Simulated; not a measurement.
The numbers below are computed, except where a source is named.
Ionisation ladder of terbium, from Tb II to Tb XXIII. Each ion is in the ground configuration listed by NIST, and IE = E(next ion) - E(this ion). Code: a radial shooting solver on a logarithmic mesh with Libxc functionals. Model: scalar-relativistic Kohn-Sham, r2SCAN, spin-polarised, spherical densities, finite nucleus; open shells are filled with parallel spins first (spin-orbit coupling, left out, can overturn this in heavy ions); meta-GGA in the generalised Kohn-Sham scheme; Fermi nuclear charge, rms radius 5.06 fm.

species           configuration  E (hartree)  IE, Delta-SCF (eV)  -e(HOMO) (eV)     HOMO  IE, NIST (eV)       kind  error (eV)
Tb II              [Xe] 4f9 6s1  -11709.2235              11.550          6.085  4f down          11.51  semi-emp.      +0.037
Tb III                 [Xe] 4f9  -11708.7990              21.521         13.470  4f down          21.82  semi-emp.      -0.299
Tb IV                  [Xe] 4f8  -11708.0081              39.407         30.001  4f down          39.33  semi-emp.      +0.077
Tb V                   [Xe] 4f7  -11706.5599              74.353         57.108    4f up              -                      -
Tb VI     [Kr] 4d10 4f7 5s2 5p5  -11703.8275              101.99         73.923    4f up             90     theory       +12.0
Tb VII    [Kr] 4d10 4f8 5s2 5p3  -11700.0793              88.299         77.297  4f down            108     theory     -19.701
Tb VIII   [Kr] 4d10 4f7 5s2 5p3  -11696.8344              125.68         109.61    4f up            125     theory        +0.7
Tb IX     [Kr] 4d10 4f7 5s2 5p2  -11692.2157              141.16         128.19    4f up            143     theory        -1.8
Tb X      [Kr] 4d10 4f6 5s2 5p2  -11687.0282              160.87         152.86    5p up            168     theory        -7.1
Tb XI     [Kr] 4d10 4f6 5s2 5p1  -11681.1161              177.00         169.01    5p up            186     theory        -9.0
Tb XII        [Kr] 4d10 4f6 5s2  -11674.6114              209.32         194.76    4f up            216     theory        -6.7
Tb XIII       [Kr] 4d10 4f5 5s2  -11666.9189              239.34         224.08    4f up            250     theory       -10.7
Tb XIV        [Kr] 4d10 4f4 5s2  -11658.1235              271.88         254.78    4f up            273     theory        -1.1
Tb XV             [Kr] 4d10 4f5  -11648.1321              286.77         270.80    4f up            294     theory        -7.2
Tb XVI            [Kr] 4d10 4f4  -11637.5934              319.52         302.93    4f up            325     theory        -5.5
Tb XVII           [Kr] 4d10 4f3  -11625.8514              353.46         336.29    4f up            358     theory        -4.5
Tb XVIII          [Kr] 4d10 4f2  -11612.8619              388.55         370.82    4f up            393     theory        -4.4
Tb XIX            [Kr] 4d10 4f1  -11598.5828              424.72         406.47    4f up            427     theory        -1.9
Tb XX                 [Kr] 4d10  -11582.9747              618.61         600.13       4d            613     theory        +5.6
Tb XXI                 [Kr] 4d9  -11560.2413              656.41         637.72  4d down            651     theory        +5.4
Tb XXII                [Kr] 4d8  -11536.1186              694.63         675.76  4d down            690     theory        +4.6
Tb XXIII               [Kr] 4d7  -11510.5915              733.19         714.17  4d down            732     theory        +1.2

Reference values: NIST Atomic Spectra Database (exp. = measured, semi-emp. = semi-empirical, theory = theoretical value adopted there). Errors are taken from the NIST values before rounding. The ionisation energy per charge of the ion left behind rises most, in proportion, at Tb V ([Xe] 4f7), from 9.852 to 14.871 eV. Against the entries that are not theoretical the mean signed error is -0.3 % and the largest -1.4 %. Open shells are spherical and high-spin; term and fine-structure splittings are not resolved. Spin-orbit splitting is averaged out at the scalar-relativistic level. Where the value falls from one ion to the next, the NIST configurations are not the lowest of this model. No tabulated value is given for the 4+ ions of Nd, Pm and Eu to Yb, where it belongs to another shell than the one emptied here.

Timing: 23 timed runs behind this took 0.16 to 0.34 s of wall time each (median 0.2 s), on one thread (processor not recorded).
